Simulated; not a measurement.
Isolated molecules relaxed with PBE0-D4/def2-TZVP; ΔE leaves out vibrations. CCSD(T)/CBS is the MP2 limit (def2-TZVPP, def2-QZVPP) plus CCSD(T) − MP2 in def2-TZVPP, frozen cores. This one scheme is used for every species. Functionals use def2-TZVPP. B3LYP here is the variant with VWN-RPA as its local correlation; programs differ in this. One conformer a species, not always the lowest.

Reaction (ligand exchange at the Si–C bond): `C=C[SiH2][S][AlH2]` + NH₃ → `N[SiH2][S][AlH2]` + `C=C`

```json
{"level": "PBE0-D4", "ΔE (kJ/mol)": "-46.5", "difference from CCSD(T)/CBS": "3.2"}
{"level": "ωB97X-V", "ΔE (kJ/mol)": "-51.6", "difference from CCSD(T)/CBS": "-1.9"}
{"level": "B2PLYP", "ΔE (kJ/mol)": "-55.5", "difference from CCSD(T)/CBS": "-5.8"}
{"level": "PBE", "ΔE (kJ/mol)": "-48.8", "difference from CCSD(T)/CBS": "0.9"}
{"level": "r2SCAN", "ΔE (kJ/mol)": "-52.3", "difference from CCSD(T)/CBS": "-2.6"}
{"level": "PBE0", "ΔE (kJ/mol)": "-50.7", "difference from CCSD(T)/CBS": "-1.0"}
{"level": "B3LYP", "ΔE (kJ/mol)": "-58.2", "difference from CCSD(T)/CBS": "-8.5"}
{"level": "HF/def2-TZVPP", "ΔE (kJ/mol)": "-65.9", "difference from CCSD(T)/CBS": "-16.2"}
{"level": "SCS-MP2/def2-TZVPP", "ΔE (kJ/mol)": "-52.2", "difference from CCSD(T)/CBS": "-2.5"}
{"level": "CCSD/def2-TZVPP", "ΔE (kJ/mol)": "-52.6", "difference from CCSD(T)/CBS": "-2.9"}
{"level": "CCSD(T)/def2-TZVPP", "ΔE (kJ/mol)": "-49.8", "difference from CCSD(T)/CBS": "-0.1"}
{"level": "HF/def2-QZVPP", "ΔE (kJ/mol)": "-66.3", "difference from CCSD(T)/CBS": "-16.6"}
{"level": "SCS-MP2/def2-QZVPP", "ΔE (kJ/mol)": "-52.4", "difference from CCSD(T)/CBS": "-2.7"}
{"level": "HF/CBS(def2)", "ΔE (kJ/mol)": "-66.4", "difference from CCSD(T)/CBS": "-16.7"}
{"level": "MP2/CBS(def2)", "ΔE (kJ/mol)": "-48.9", "difference from CCSD(T)/CBS": "0.8"}
{"level": "CCSD/CBS(def2)", "ΔE (kJ/mol)": "-52.4", "difference from CCSD(T)/CBS": "-2.7"}
{"level": "CCSD(T)/CBS", "ΔE (kJ/mol)": "-49.7", "difference from CCSD(T)/CBS": "0"}
```

Largest T1 diagnostic among the species: 0.012.

The D4 term adds +7.3 kJ/mol with B3LYP and +4.2 kJ/mol with PBE0; it sums over pairs of atoms, weighted by their polarisabilities, and B3LYP, whose exchange is more repulsive, gets the larger term. In def2-TZVPP, CCSD(T) changes the Hartree–Fock value by +16.1 kJ/mol (the triples alone add +2.7 kJ/mol) and MP2 changes it by +16.8 kJ/mol.

CCSD(T)/CBS has its own doubt, a few kJ/mol and more with outer-core shells, so smaller differences from it don't rank the levels.

Wall times of runs on species here (4 to 12 atoms): PBE0-D4/def2-TZVPP single point (4 runs), 0.46 to 5.5 s each on 2 to 4 threads; wB97X-V/def2-TZVPP single point (4 runs), 1.5 to 15 s each on 2 to 4 threads; CCSD(T)/def2-QZVPP single point (2 runs), 7 to 10 s each on 2 threads, plus one NVIDIA H100 GPU for one of the runs; MP2/def2-QZVPP single point (2 runs), 30 to 31 s each on 2 to 4 threads; PBE0-D4/def2-TZVP relaxation (4 runs), 2.4 s to 3.4 min each on 2 to 4 threads; CCSD(T)/def2-TZVPP single point (4 runs), 1.6 s to 7.2 min each on 2 to 4 threads. They ran on AMD EPYC 7R13 or Arm Neoverse V1. The hosts and some GPUs were shared, so the times are rough. The program was a development build.
